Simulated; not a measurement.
Reaction (substitution at a C–C bond): `CCC(C)C(=O)O` + `[OH][Al]([F])[F]` → `CC[O][Al]([F])[F]` + `CCC(=O)O`

Computed with an electronic-structure code on PBE0-D4/def2-TZVP structures; ΔE is electronic, products minus reactants. CCSD(T)/CBS adds triple-zeta CCSD(T) − MP2 to the extrapolated MP2 energy (def2 sets, frozen cores). Functionals use def2-TZVPP. B3LYP here is the variant with VWN-RPA as its local correlation; programs differ in this. HSE06 is defined as in plane-wave codes. One conformer a species, not always the lowest.

| level | ΔE (kJ/mol) | difference from CCSD(T)/CBS |
| --- | --- | --- |
| LDA (SPW92) | 43.8 | -8.8 |
| PBE-D4 | 42.0 | -10.6 |
| revPBE-D4 | 46.5 | -6.1 |
| BLYP-D4 | 37.3 | -15.3 |
| r2SCAN-D4 | 42.6 | -10.0 |
| B97M-V | 42.5 | -10.1 |
| PBE0-D4 | 43.8 | -8.8 |
| B3LYP-D4 | 38.1 | -14.5 |
| r2SCANh-D4 | 43.3 | -9.3 |
| HSE06-D4 | 43.4 | -9.2 |
| BHLYP-D4 | 37.4 | -15.2 |
| CAM-B3LYP-D4 | 37.9 | -14.7 |
| ωB97X-V | 42.8 | -9.8 |
| ωB97M-V | 46.0 | -6.6 |
| B2PLYP | 40.9 | -11.7 |
| PBE-QIDH | 48.8 | -3.8 |
| revPBE | 33.8 | -18.8 |
| r2SCAN | 41.0 | -11.6 |
| PBE0 | 39.6 | -13.0 |
| B3LYP | 31.0 | -21.6 |
| r2SCANh | 41.6 | -11.0 |
| r2SCAN0 | 42.4 | -10.2 |
| BHLYP | 33.0 | -19.6 |
| CAM-B3LYP | 33.7 | -18.9 |
| LC-ωPBE | 41.0 | -11.6 |
| RPA@PBE/def2-TZVPP | 48.3 | -4.3 |
| MP2/def2-SVP | 48.2 | -4.4 |
| CCSD/def2-SVP | 38.2 | -14.4 |
| CCSD(T)/def2-SVP | 40.3 | -12.3 |
| HF/def2-TZVPP | 27.6 | -25.0 |
| MP2/def2-TZVPP | 59.6 | 7.0 |
| SCS-MP2/def2-TZVPP | 51.7 | -0.9 |
| CCSD/def2-TZVPP | 48.4 | -4.2 |
| CCSD(T)/def2-TZVPP | 51.3 | -1.3 |
| HF/def2-QZVPP | 27.3 | -25.3 |
| MP2/def2-QZVPP | 60.3 | 7.7 |
| SCS-MP2/def2-QZVPP | 52.5 | -0.1 |
| HF/CBS(def2) | 27.2 | -25.4 |
| MP2/CBS(def2) | 60.9 | 8.3 |
| CCSD/CBS(def2) | 49.8 | -2.8 |
| CCSD(T)/CBS | 52.6 | 0 |

Largest T1 diagnostic among the species: 0.014.

Leaving LDA and LC-ωPBE aside and taking each functional with its dispersion term where it has one, the values spread over 11.5 kJ/mol, from BLYP-D4 to PBE-QIDH. LDA lies +6.6 kJ/mol from PBE without D4. The D4 term adds +7.1 kJ/mol with B3LYP and +4.2 kJ/mol with PBE0; it sums over pairs of atoms, weighted by their polarisabilities, and B3LYP, whose exchange is more repulsive, gets the larger term. In def2-TZVPP, CCSD(T) changes the Hartree–Fock value by +23.7 kJ/mol (the triples alone add +2.9 kJ/mol) and MP2 changes it by +32.0 kJ/mol.

CCSD(T)/CBS has its own doubt, a few kJ/mol and more with outer-core shells, so smaller differences from it don't rank the levels.

Wall-clock times of runs on species here (5 to 17 atoms): BLYP-D4/def2-TZVPP single point (4 runs), 0.86 to 2 s each on 2 to 4 threads, plus one NVIDIA H100 GPU for one of the runs; CAM-B3LYP-D4/def2-TZVPP single point (4 runs), 1.7 to 3.7 s each on 2 to 4 threads, plus one NVIDIA H100 GPU for one of the runs; B97M-V/def2-TZVPP single point (4 runs), 2.8 to 8.5 s each on 2 to 4 threads, plus one NVIDIA H100 GPU for one of the runs; PBE0-D4/def2-TZVP vibrational analysis (3 runs), 28 s to 2.4 min each on 2 to 4 threads. They ran on various AMD EPYC and Arm Neoverse processors. The hosts and some GPUs were shared, and the program was a development build.
